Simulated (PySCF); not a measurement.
Al(THF)F3, C4H8AlF3O.
Structure used (PBE0-D3(BJ)/def2-SVP), in Å, numbered top down from 1:
```xyz
17
C4H8AlF3O angstrom
Al     0.1895    0.3539   -2.1844
O      0.4351    0.7761   -0.3396
C      1.2576   -0.1522    0.4059
C      0.2786   -1.0056    1.2210
C     -1.0987   -0.3672    0.9693
C     -0.7587    1.0120    0.4401
H      1.9322    0.4454    1.0362
H      1.8558   -0.7125   -0.3237
H      0.2922   -2.0506    0.8865
H      0.5494   -0.9853    2.2861
H     -1.6395   -0.9295    0.1956
H     -1.7258   -0.3237    1.8703
H     -1.4943    1.4607   -0.2388
H     -0.4983    1.7279    1.2362
F      1.6994    0.6134   -2.8308
F     -1.0626    1.3925   -2.5586
F     -0.2407   -1.2557   -2.0109
```

Definitions: NICS(0) = −σiso at the ring centroid; NICS(1) = −σiso and NICS(1)zz = −σzz at ±1 Å along the ring normal z. Level: GIAO B3LYP/pcSseg-1 (pcSseg-2 on Al) (PySCF, non-relativistic, gas phase) on the PBE0-D3(BJ)/def2-SVP geometry, one conformer.

Ring bond lengths (Å): O2–C3 1.447, C3–C4 1.533, C4–C5 1.539, C5–C6 1.516, C6–O2 1.445.

Question: What do the NICS probes read (ppm)?

Answer: 
| ring | type | NICS(0) | NICS(1), two faces | NICS(1)zz, two faces | rms pucker (Å) | centre to ring atoms, mean (Å) |
| --- | --- | --- | --- | --- | --- | --- |
| O2–C3–C4–C5–C6 | 5-membered ring with O | -8.1 | -4.0 / -3.2 | -10.2 / -7.1 | 0.17 | 1.25 |

Question: What can be read from them?

Answer: 
- O2–C3–C4–C5–C6: mean NICS(1)zz -8.6 ppm, shielded. C3, C4, C5, C6 have four or more neighbours; no verdict on aromaticity is drawn. The two faces differ by 3.1 ppm, so no symmetry operation interchanges them.

Question: What is the mean of the two in-plane components of NICS at the second NICS(1) probe listed for ring O2–C3–C4–C5–C6, 1 Å off the ring?

Answer: The isotropic value is a third of the trace: (3 × -3.2 − (-7.1))/2 = -1.3 ppm.

Question: Give the inner angles of the rings.

Answer: 
- O2–C3–C4–C5–C6: O2 107.2°, C3 105.5°, C4 104.7°, C5 103.5°, C6 103.0°; sum 524.0° against 540° for a flat convex ring.

Question: How shielded are the nuclei of the rings and their hydrogens (means over atoms taken as equivalent)?

Answer: 
| atoms | environment | σ isotropic (ppm) | principal values of the symmetric part, first atom (ppm) |
| --- | --- | --- | --- |
| O2 | oxygen bonded to Al and 2 C | 258.5 | 179.3, 273.0, 323.3 |
| C3 (×2) | carbon bonded to C, O and 2 H | 105.1 | 58.5, 95.8, 163.4 |
| C4 (×2) | carbon bonded to 2 C and 2 H | 152.7 | 123.4, 167.4, 169.0 |
| H7 (×4) | hydrogen on carbon | 27.19 | 22.3, 26.5, 34.2 |
| H9 (×4) | hydrogen on carbon | 29.33 | 25.6, 26.2, 35.4 |

Question: How do the values depend on the level or the medium?

Answer: 
| level | NICS(0), O2–C3–C4–C5–C6 | mean NICS(1)zz, O2–C3–C4–C5–C6 |
| --- | --- | --- |
| B3LYP/pcSseg-1 (pcSseg-2 on Al), gas | -8.1 | -8.6 |
| PBE/pcSseg-1 (pcSseg-2 on Al), gas | -8.2 | -8.9 |
| PBE0/pcSseg-1 (pcSseg-2 on Al), gas | -8.4 | -8.9 |

The geometry is the same throughout.

Wall times with 17 atoms in the input: B3LYP/pcSseg-1 Al:pcSseg-2 NMR shielding, 69 s; PBE/pcSseg-1 Al:pcSseg-2 NMR shielding, 73 s; PBE0/pcSseg-1 Al:pcSseg-2 NMR shielding, 80 s. They ran on one thread of Intel Xeon at 2.7 GHz. The times give a sense of scale, and aren't a controlled comparison. The hosts were shared, so the times are rough.
